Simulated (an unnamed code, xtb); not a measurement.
One start relaxed at several levels (xtb for GFN2-xTB, else the unnamed code in def2-TZVP; the unnamed code runs restricted): Se2Br2, start arrangement: both ligands on one centre, atom Se1.

```xyz
4

Se     0.0000     0.0000     0.0000
Se     0.7417     1.5721     1.6548
Br    -0.4805     0.7430    -2.2310
Br    -0.2611    -2.3152     0.5762
```
Charge 0, spin multiplicity 1.

The start has about C2v symmetry, which a relaxation tends to keep; saddle points are then followed down their imaginary modes, and whether a run stops on one can hang on numerical noise. Bonds are judged by distance (1.2 times the sum of covalent radii, 1.32 for bridging hydrogen, 1.5 where pieces are held stiffly; atoms across a flat four-ring of two O, N, S or halogen bridges, and doubly bridged s-block atoms, are not joined).

```csv
level,first stationary point,lowering from it (kcal/mol),final structure,point group,Br–Se bonds (Å),Se–Se bonds (Å),lowest mode (cm⁻¹),"rough cost (core-s, shared machine)"
GFN2-xTB,minimum,0.0,"network as at the start; three-dimensional, 3 bonds (2 Br with 1 neighbour, 1 Se with 1 neighbour, 1 Se with 3 neighbours)",Cs,2.427,2.143,76,-
PBE-D3(BJ),"first-order saddle, 108i cm⁻¹",14.5,"network as at the start; three-dimensional, 3 bonds (2 Br with 1 neighbour, 1 Se with 1 neighbour, 1 Se with 3 neighbours)",Cs,…,…,72,300
```

**Question.** Estimate the withheld PBE-D3(BJ) entries.

**Answer.** 
- PBE-D3(BJ), Br–Se bonds (Å): 2.458
- PBE-D3(BJ), Se–Se bonds (Å): 2.182

GFN2-xTB: Another start of this set ends 8.29 kcal/mol lower at this level (Br[Se][Se]Br; C2).
GFN2-xTB: The run left the plane of its flat start without a push: numerical noise or an electronic solution of lower symmetry broke it.
PBE-D3(BJ): Another start of this set ends 9.51 kcal/mol lower at this level (Br[Se][Se]Br; C2).
